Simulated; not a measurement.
Relaxation of Cu(hfac)(PH3) (C5H4CuF6O2P) with RKS PBE-D4/def2-SVP.

```sh
$ dft run in.yaml --threads 2 --pin off --events-out ev --progress --plain --max-ram 32768MiB --backend cuda --devices 0, --max-vram 18GiB
```

```yaml
crystal:
  periodic: [false, false, false]
  atoms:
    - {symbol: Cu, position_ang: [-0.886450, -1.496280, 0.125300]}
    - {symbol: O, position_ang: [1.007920, -1.173570, -0.128250]}
    - {symbol: C, position_ang: [1.428600, 0.002460, -0.196300]}
    - {symbol: C, position_ang: [2.949000, 0.166400, -0.395880]}
    - {symbol: F, position_ang: [3.574030, -1.000710, -0.536020]}
    - {symbol: F, position_ang: [3.514130, 0.798170, 0.646190]}
    - {symbol: F, position_ang: [3.228560, 0.900840, -1.484200]}
    - {symbol: C, position_ang: [0.724510, 1.204190, -0.112640]}
    - {symbol: C, position_ang: [-0.657290, 1.270660, 0.068800]}
    - {symbol: C, position_ang: [-1.225230, 2.703080, 0.131300]}
    - {symbol: F, position_ang: [-2.544060, 2.721160, 0.309770]}
    - {symbol: F, position_ang: [-0.966320, 3.384870, -0.996130]}
    - {symbol: F, position_ang: [-0.677650, 3.406030, 1.135900]}
    - {symbol: O, position_ang: [-1.490480, 0.345000, 0.185660]}
    - {symbol: H, position_ang: [1.275350, 2.127020, -0.193660]}
    - {symbol: P, position_ang: [-2.036350, -3.387050, 0.314650]}
    - {symbol: H, position_ang: [-1.512450, -4.478470, 0.974600]}
    - {symbol: H, position_ang: [-2.447780, -4.080620, -0.802960]}
    - {symbol: H, position_ang: [-3.258040, -3.413190, 0.953880]}
basis:
  gaussian: {orbitals: def2-SVP}
hamiltonian: {xc: pbe, dispersion: d4}
scf: {lower_state_search: "off"}
output: {orbitals: {seedname: orbitals}}
relax: {f_tol: 0.03, max_steps: 70}
```

Hardware: 2 threads of AMD EPYC 7R13 on a shared host and a share (18 GiB) of an NVIDIA H100 80GB HBM3. Wall time 98 s, peak host memory 0.9 GiB.

Positions (Å) and forces (eV/Å) at steps 1, 2, 3, 4, 6, 7, 8, 9, 10, 11, 12, 13, 14, 15, 16 of 28:

```xyz
19
step=1 energy=-79511.9172 eV
Cu   -0.886   -1.496    0.125   -0.573   -0.972    0.065
O     1.008   -1.174   -0.128   -0.183   -1.023    0.036
C     1.429    0.002   -0.196    0.884    0.616   -0.133
C     2.949    0.166   -0.396    0.347   -0.146   -0.030
F     3.574   -1.001   -0.536    0.020   -0.653   -0.033
F     3.514    0.798    0.646    0.030    0.323    0.626
F     3.229    0.901   -1.484   -0.125    0.400   -0.591
C     0.725    1.204   -0.113   -0.166   -0.285    0.027
C    -0.657    1.271    0.069    0.114    1.072   -0.017
C    -1.225    2.703    0.131   -0.276    0.239    0.036
F    -2.544    2.721    0.310   -0.597   -0.281    0.083
F    -0.966    3.385   -0.996    0.257    0.120   -0.662
F    -0.678    3.406    1.136    0.424    0.132    0.565
O    -1.490    0.345    0.186   -0.805   -0.633    0.110
H     1.275    2.127   -0.194    0.362    0.609   -0.061
P    -2.036   -3.387    0.315    1.178    1.945   -0.162
H    -1.512   -4.478    0.975    0.562   -0.967    0.627
H    -2.448   -4.081   -0.803   -0.320   -0.547   -1.096
H    -3.258   -3.413    0.954   -1.133    0.051    0.609
19
step=2 energy=-79512.1125 eV
Cu   -0.898   -1.514    0.127   -0.342   -0.581    0.069
O     1.009   -1.183   -0.129    0.028   -0.192   -0.006
C     1.443    0.002   -0.200    0.286    0.184   -0.039
C     2.970    0.152   -0.398   -0.009   -0.121    0.008
F     3.574   -1.033   -0.537    0.012   -0.163   -0.010
F     3.525    0.784    0.658    0.057    0.107    0.196
F     3.240    0.890   -1.495    0.014    0.141   -0.203
C     0.728    1.211   -0.115   -0.095   -0.166    0.008
C    -0.664    1.284    0.070    0.013    0.337   -0.009
C    -1.247    2.716    0.134   -0.092   -0.065    0.017
F    -2.572    2.708    0.314   -0.156   -0.063    0.021
F    -0.983    3.389   -1.006    0.065    0.087   -0.216
F    -0.691    3.412    1.149    0.120    0.092    0.187
O    -1.500    0.343    0.188   -0.174   -0.046    0.023
H     1.286    2.146   -0.202    0.101    0.169   -0.016
P    -2.032   -3.375    0.325    0.541    0.879   -0.095
H    -1.474   -4.487    0.994    0.150   -0.357    0.201
H    -2.428   -4.051   -0.851   -0.123   -0.209   -0.333
H    -3.287   -3.393    0.974   -0.393   -0.034    0.196
19
step=3 energy=-79512.1465 eV
Cu   -0.909   -1.530    0.139   -0.082   -0.136    0.026
O     1.009   -1.182   -0.127    0.054    0.082   -0.007
C     1.450    0.006   -0.202    0.003   -0.004   -0.001
C     2.981    0.143   -0.400   -0.034   -0.044    0.006
F     3.571   -1.052   -0.537   -0.014    0.027    0.000
F     3.539    0.773    0.662    0.012    0.001    0.002
F     3.256    0.882   -1.501    0.015    0.008   -0.003
C     0.731    1.217   -0.119   -0.007   -0.014   -0.008
C    -0.666    1.295    0.069   -0.009   -0.002    0.010
C    -1.259    2.726    0.135   -0.020   -0.049    0.000
F    -2.586    2.703    0.317    0.027    0.001   -0.003
F    -0.998    3.400   -1.010   -0.002    0.014   -0.003
F    -0.702    3.424    1.153   -0.002    0.012    0.001
O    -1.500    0.347    0.192    0.047    0.092   -0.008
H     1.292    2.157   -0.209   -0.005   -0.009   -0.001
P    -2.021   -3.361    0.328    0.023    0.033   -0.007
H    -1.468   -4.501    0.997    0.008   -0.008    0.004
H    -2.420   -4.044   -0.865   -0.003   -0.007   -0.011
H    -3.300   -3.402    0.977   -0.010    0.004    0.004
19
step=4 energy=-79512.1479 eV
Cu   -0.914   -1.537    0.145   -0.023   -0.035    0.007
O     1.008   -1.177   -0.125    0.014    0.048    0.001
C     1.450    0.009   -0.202   -0.007   -0.018    0.004
C     2.981    0.142   -0.400   -0.008   -0.017   -0.001
F     3.567   -1.054   -0.538   -0.007    0.012   -0.002
F     3.541    0.770    0.663    0.002   -0.004   -0.002
F     3.259    0.882   -1.500    0.005    0.003    0.004
C     0.732    1.221   -0.121    0.007    0.012   -0.007
C    -0.664    1.298    0.070   -0.015   -0.017   -0.002
C    -1.259    2.728    0.135   -0.010   -0.013    0.002
F    -2.585    2.702    0.317    0.012    0.001   -0.002
F    -1.000    3.403   -1.011   -0.001    0.001    0.004
F    -0.703    3.428    1.152   -0.002    0.003   -0.003
O    -1.496    0.350    0.195    0.036    0.034    0.000
H     1.294    2.160   -0.213   -0.004   -0.007   -0.001
P    -2.023   -3.365    0.328   -0.011   -0.020   -0.002
H    -1.467   -4.507    0.996   -0.007    0.012   -0.006
H    -2.421   -4.048   -0.868    0.004    0.008    0.012
H    -3.302   -3.406    0.977    0.013   -0.003   -0.006
19
step=6 energy=-79512.1369 eV rejected
Cu   -0.915   -1.538    0.283    0.050    0.047    0.005
O     1.011   -1.154    0.013    0.070    0.145   -0.070
C     1.447    0.021   -0.194   -0.030   -0.027    0.073
C     2.976    0.134   -0.406    0.374   -0.002   -0.004
F     3.511   -1.053   -0.781   -0.176    0.649    0.168
F     3.577    0.529    0.762   -0.229   -0.219   -0.650
F     3.273    1.067   -1.363   -0.023   -0.464    0.484
C     0.726    1.236   -0.201    0.016    0.036   -0.070
C    -0.657    1.310    0.077   -0.040   -0.083    0.054
C    -1.262    2.735    0.111   -0.044    0.081    0.020
F    -2.603    2.703    0.168    0.170    0.027   -0.019
F    -0.896    3.439   -0.991   -0.062   -0.049    0.144
F    -0.806    3.413    1.197   -0.081   -0.081   -0.145
O    -1.466    0.363    0.331    0.104    0.154   -0.073
H     1.266    2.172   -0.432   -0.112   -0.231    0.060
P    -2.018   -3.376    0.358    0.024    0.032    0.026
H    -1.473   -4.547    0.980    0.013   -0.016    0.003
H    -2.379   -3.994   -0.882   -0.002   -0.003   -0.009
H    -3.311   -3.460    0.971   -0.022    0.003    0.004
19
step=7 energy=-79512.1532 eV
Cu   -0.912   -1.534    0.214   -0.001   -0.006   -0.004
O     1.010   -1.167   -0.066   -0.001    0.009    0.052
C     1.448    0.015   -0.200   -0.024   -0.011   -0.132
C     2.979    0.136   -0.401   -0.026    0.039    0.035
F     3.535   -1.049   -0.684    0.002    0.006   -0.012
F     3.555    0.618    0.726    0.029   -0.014   -0.006
F     3.271    0.996   -1.407    0.013   -0.011    0.021
C     0.726    1.227   -0.176   -0.010   -0.023    0.069
C    -0.661    1.305    0.071   -0.030   -0.017   -0.131
C    -1.261    2.732    0.124    0.013    0.007    0.033
F    -2.597    2.703    0.222    0.010   -0.002   -0.011
F    -0.931    3.435   -0.987   -0.001   -0.006    0.014
F    -0.771    3.407    1.192   -0.010    0.008    0.000
O    -1.484    0.358    0.251    0.016    0.007    0.051
H     1.276    2.161   -0.343    0.018    0.012    0.009
P    -2.017   -3.368    0.351    0.002    0.005    0.003
H    -1.465   -4.524    0.995   -0.001   -0.001    0.004
H    -2.399   -4.021   -0.866    0.002    0.003   -0.001
H    -3.303   -3.429    0.983   -0.001   -0.004    0.005
19
step=8 energy=-79512.1570 eV
Cu   -0.909   -1.532    0.246    0.004    0.003   -0.005
O     1.011   -1.163   -0.043    0.018    0.058   -0.030
C     1.444    0.016   -0.219    0.001   -0.018    0.065
C     2.977    0.133   -0.402    0.107    0.075   -0.002
F     3.520   -1.042   -0.763   -0.043    0.216    0.048
F     3.553    0.530    0.767   -0.080   -0.106   -0.260
F     3.290    1.061   -1.347   -0.004   -0.186    0.199
C     0.721    1.228   -0.211   -0.031   -0.041   -0.036
C    -0.664    1.307    0.050   -0.021   -0.035    0.063
C    -1.263    2.734    0.117    0.000    0.053   -0.009
F    -2.603    2.704    0.171    0.079    0.015   -0.010
F    -0.896    3.464   -0.965   -0.024   -0.030    0.084
F    -0.807    3.382    1.219   -0.050   -0.048   -0.083
O    -1.480    0.361    0.273    0.040    0.049   -0.032
H     1.268    2.160   -0.402    0.001   -0.007   -0.009
P    -2.012   -3.368    0.369    0.000    0.000   -0.001
H    -1.462   -4.531    1.002    0.000    0.001    0.004
H    -2.386   -4.006   -0.858    0.002    0.004    0.008
H    -3.302   -3.439    0.993    0.001   -0.001    0.004
19
step=9 energy=-79512.1597 eV
Cu   -0.910   -1.532    0.243    0.008    0.008   -0.004
O     1.009   -1.162   -0.051    0.021    0.048    0.024
C     1.445    0.018   -0.217   -0.013   -0.016   -0.047
C     2.977    0.133   -0.402    0.143    0.064    0.019
F     3.513   -1.034   -0.800   -0.054    0.214    0.051
F     3.558    0.490    0.776   -0.084   -0.093   -0.249
F     3.295    1.087   -1.319   -0.019   -0.191    0.189
C     0.721    1.229   -0.213   -0.006   -0.015    0.005
C    -0.664    1.308    0.051   -0.031   -0.031   -0.035
C    -1.264    2.734    0.115   -0.001    0.055    0.011
F    -2.604    2.704    0.143    0.075    0.013   -0.012
F    -0.876    3.472   -0.955   -0.026   -0.034    0.079
F    -0.829    3.374    1.229   -0.045   -0.039   -0.072
O    -1.481    0.362    0.267    0.038    0.040    0.014
H     1.266    2.161   -0.411   -0.009   -0.026    0.018
P    -2.011   -3.368    0.377    0.000   -0.001    0.000
H    -1.459   -4.529    1.012    0.004    0.002    0.001
H    -2.386   -4.007   -0.849   -0.002   -0.002    0.007
H    -3.300   -3.440    1.004   -0.001    0.003    0.001
19
step=10 energy=-79512.1745 eV
Cu   -0.903   -1.527    0.258    0.006    0.016   -0.006
O     1.014   -1.156   -0.042   -0.005    0.022    0.003
C     1.443    0.023   -0.233    0.063   -0.011   -0.004
C     2.980    0.129   -0.409   -0.091    0.034   -0.005
F     3.488   -0.996   -0.933    0.011   -0.013   -0.009
F     3.564    0.337    0.795    0.010   -0.024    0.005
F     3.323    1.163   -1.213    0.013    0.009    0.009
C     0.715    1.231   -0.248   -0.002    0.004   -0.007
C    -0.666    1.310    0.028   -0.032    0.005    0.007
C    -1.270    2.734    0.106    0.019   -0.019   -0.007
F    -2.606    2.707    0.010   -0.005    0.003   -0.011
F    -0.789    3.528   -0.881    0.007    0.011    0.006
F    -0.942    3.311    1.287   -0.014   -0.006    0.007
O    -1.479    0.366    0.267    0.016    0.000   -0.001
H     1.255    2.163   -0.459    0.003   -0.028   -0.001
P    -2.004   -3.362    0.404   -0.005   -0.008    0.003
H    -1.448   -4.520    1.042    0.000    0.002    0.003
H    -2.385   -4.010   -0.816    0.001    0.002    0.006
H    -3.289   -3.431    1.037    0.003    0.001    0.002
19
step=11 energy=-79512.1774 eV
Cu   -0.904   -1.526    0.254    0.007    0.013   -0.003
O     1.013   -1.155   -0.051   -0.002   -0.001   -0.001
C     1.443    0.024   -0.239    0.042    0.017    0.021
C     2.978    0.129   -0.412    0.019    0.017   -0.004
F     3.481   -0.984   -0.971   -0.017    0.084    0.026
F     3.564    0.295    0.801   -0.034   -0.030   -0.100
F     3.330    1.187   -1.184   -0.005   -0.080    0.070
C     0.716    1.232   -0.249   -0.007    0.005   -0.029
C    -0.667    1.310    0.023   -0.001    0.016    0.010
C    -1.271    2.734    0.103   -0.001    0.023   -0.004
F    -2.606    2.709   -0.029    0.054    0.013   -0.006
F    -0.764    3.542   -0.861   -0.024   -0.021    0.055
F    -0.974    3.294    1.301   -0.031   -0.027   -0.051
O    -1.480    0.366    0.257    0.004   -0.005    0.002
H     1.257    2.163   -0.458   -0.004   -0.021    0.003
P    -2.002   -3.362    0.413   -0.002   -0.003    0.002
H    -1.443   -4.517    1.054    0.001    0.002    0.002
H    -2.386   -4.014   -0.804   -0.001   -0.003    0.004
H    -3.285   -3.428    1.050    0.002    0.001    0.002
19
step=12 energy=-79512.1473 eV rejected
Cu   -0.891   -1.520    0.285   -0.002    0.032   -0.023
O     1.023   -1.145   -0.023    0.000    0.116    0.012
C     1.444    0.033   -0.244    0.212   -0.101   -0.076
C     2.987    0.121   -0.419    0.033    0.046    0.030
F     3.446   -0.933   -1.139   -0.087    0.526    0.352
F     3.583    0.101    0.812   -0.170   -0.022   -0.643
F     3.364    1.271   -1.050   -0.021   -0.512    0.271
C     0.707    1.234   -0.303    0.036    0.012    0.057
C    -0.668    1.314   -0.001   -0.113    0.062    0.040
C    -1.281    2.735    0.092   -0.098    0.359    0.087
F    -2.607    2.709   -0.206    0.803    0.186    0.190
F    -0.656    3.613   -0.759   -0.493   -0.446    0.581
F    -1.131    3.213    1.374   -0.184   -0.225   -0.897
O    -1.475    0.373    0.270    0.050    0.024   -0.012
H     1.234    2.167   -0.536    0.039   -0.042    0.002
P    -1.992   -3.352    0.443   -0.026   -0.041    0.013
H    -1.432   -4.506    1.087   -0.004    0.006    0.005
H    -2.383   -4.013   -0.767    0.013    0.021    0.010
H    -3.274   -3.415    1.085    0.013    0.001    0.003
19
step=13 energy=-79512.1847 eV
Cu   -0.893   -1.522    0.266   -0.006   -0.008    0.008
O     1.023   -1.148   -0.034   -0.034    0.015    0.014
C     1.447    0.030   -0.238   -0.001   -0.072   -0.055
C     2.978    0.126   -0.418   -0.006    0.022    0.011
F     3.463   -0.956   -1.050   -0.006    0.048    0.011
F     3.568    0.203    0.799    0.042   -0.015   -0.025
F     3.342    1.224   -1.121    0.029   -0.022    0.021
C     0.716    1.234   -0.269   -0.031   -0.043    0.021
C    -0.664    1.312    0.016   -0.061   -0.017   -0.032
C    -1.277    2.730    0.096   -0.008    0.060    0.025
F    -2.602    2.705   -0.117    0.067    0.006   -0.010
F    -0.718    3.572   -0.807   -0.023   -0.030    0.045
F    -1.057    3.250    1.329   -0.031   -0.006   -0.041
O    -1.473    0.369    0.268    0.029    0.001    0.000
H     1.252    2.161   -0.495    0.027    0.052   -0.005
P    -1.998   -3.355    0.427    0.013    0.002   -0.003
H    -1.441   -4.510    1.069   -0.004    0.002    0.005
H    -2.386   -4.010   -0.787    0.001    0.004    0.004
H    -3.281   -3.417    1.066    0.004    0.001    0.005
19
step=14 energy=-79512.1890 eV
Cu   -0.888   -1.519    0.276   -0.011   -0.013    0.006
O     1.026   -1.145   -0.030   -0.013    0.036   -0.035
C     1.447    0.033   -0.249    0.005   -0.045    0.073
C     2.979    0.125   -0.425    0.164    0.015    0.010
F     3.447   -0.925   -1.129   -0.036    0.153    0.087
F     3.577    0.113    0.796   -0.080   -0.002   -0.233
F     3.361    1.261   -1.060   -0.028   -0.163    0.109
C     0.715    1.236   -0.281   -0.013   -0.037   -0.026
C    -0.665    1.314    0.006   -0.029   -0.011    0.028
C    -1.282    2.729    0.090   -0.036    0.132    0.047
F    -2.594    2.707   -0.208    0.179    0.037    0.031
F    -0.669    3.600   -0.751   -0.100   -0.095    0.136
F    -1.142    3.211    1.354   -0.052   -0.060   -0.222
O    -1.471    0.370    0.267    0.022    0.011   -0.020
H     1.251    2.163   -0.510    0.014    0.032   -0.004
P    -1.994   -3.351    0.444    0.009    0.004    0.009
H    -1.439   -4.506    1.089    0.002    0.002   -0.001
H    -2.386   -4.007   -0.768    0.000    0.001    0.006
H    -3.275   -3.409    1.087    0.000    0.003    0.000
19
step=15 energy=-79512.1925 eV
Cu   -0.888   -1.519    0.274   -0.009   -0.007   -0.004
O     1.025   -1.145   -0.039    0.005    0.043    0.040
C     1.450    0.034   -0.238   -0.025   -0.060   -0.110
C     2.981    0.123   -0.429    0.132    0.012    0.048
F     3.434   -0.909   -1.169   -0.043    0.149    0.086
F     3.591    0.071    0.783   -0.052   -0.002   -0.187
F     3.362    1.275   -1.034   -0.017   -0.148    0.081
C     0.717    1.238   -0.273    0.006   -0.011    0.045
C    -0.664    1.315    0.008   -0.025   -0.010   -0.036
C    -1.285    2.730    0.085   -0.034    0.124    0.048
F    -2.586    2.709   -0.256    0.186    0.037    0.038
F    -0.645    3.611   -0.726   -0.113   -0.100    0.134
F    -1.188    3.199    1.358   -0.044   -0.057   -0.218
O    -1.473    0.370    0.256    0.021    0.013    0.016
H     1.255    2.167   -0.495    0.004    0.013    0.008
P    -1.992   -3.351    0.453    0.005    0.005    0.004
H    -1.436   -4.503    1.100    0.001    0.003    0.002
H    -2.386   -4.010   -0.756   -0.001   -0.002    0.003
H    -3.272   -3.406    1.098    0.002    0.001    0.002
19
step=16 energy=-79512.2030 eV
Cu   -0.890   -1.512    0.272    0.005   -0.010    0.001
O     1.024   -1.142   -0.043   -0.010    0.013   -0.002
C     1.451    0.036   -0.246   -0.002   -0.006    0.002
C     2.982    0.116   -0.440    0.007    0.001   -0.003
F     3.410   -0.863   -1.257    0.001   -0.002   -0.012
F     3.601   -0.034    0.753    0.002   -0.009    0.002
F     3.379    1.299   -0.962    0.004    0.007    0.006
C     0.721    1.242   -0.270   -0.010    0.002    0.005
C    -0.661    1.320    0.003    0.003   -0.011   -0.004
C    -1.291    2.731    0.077   -0.002    0.009    0.006
F    -2.556    2.719   -0.375    0.003    0.000   -0.012
F    -0.596    3.642   -0.642    0.005    0.004    0.008
F    -1.309    3.153    1.364   -0.012   -0.005   -0.002
O    -1.471    0.376    0.251    0.007    0.010   -0.003
H     1.261    2.172   -0.483   -0.002   -0.004    0.000
P    -1.986   -3.346    0.471   -0.002   -0.003    0.003
H    -1.421   -4.490    1.127    0.002    0.002    0.002
H    -2.387   -4.021   -0.727    0.001    0.002    0.003
H    -3.261   -3.398    1.126    0.000    0.000    0.003
```

The relaxation made no stability test and no search for a lower SCF solution.
